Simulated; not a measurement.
A geometry optimisation was started from the structure below. Cl3K3, start arrangement: octahedron, atoms in the order K-Cl-K-Cl-K-Cl.

```xyz
6

K      0.0000     0.0000     2.1948
Cl     2.1858     0.0000     0.0000
K      0.0000     2.1858     0.0000
Cl    -2.1858     0.0000     0.0000
K      0.0000    -2.1858     0.0000
Cl     0.0000     0.0000    -2.1948
```
Charge 0, spin multiplicity 1.

Method: PBE-D3(BJ)/def2-TZVP, restricted.

After 10 energy evaluations the energy has fallen by 2.91 eV and the network of the start is kept, and the end is three-dimensional, 8 bonds (1 Cl with 2 neighbours, 2 Cl with 3 neighbours, 1 K with 2 neighbours, 2 K with 3 neighbours). The end point (C2v): minimum.

Final geometry:
```xyz
6

K      0.0000     0.0000     3.0428
Cl     1.9141     0.0000     0.8944
K      0.0000     1.7538    -0.8465
Cl    -1.9141     0.0000     0.8944
K      0.0000    -1.7538    -0.8465
Cl     0.0000     0.0000    -3.1385
```

Another start of this set ends 0.055 eV lower at this level (planar, 7 bonds (2 Cl with 2 neighbours, 1 Cl with 3 neighbours, 2 K with 2 neighbours, 1 K with 3 neighbours); C2v). Bonds are judged by distance (1.2 times the sum of covalent radii, 1.32 for bridging hydrogen, 1.5 where pieces are held stiffly; atoms across a flat four-ring of two O, N, S or halogen bridges, and doubly bridged s-block atoms, are not joined).

The first relaxation and Hessian took roughly 4 core-minutes.
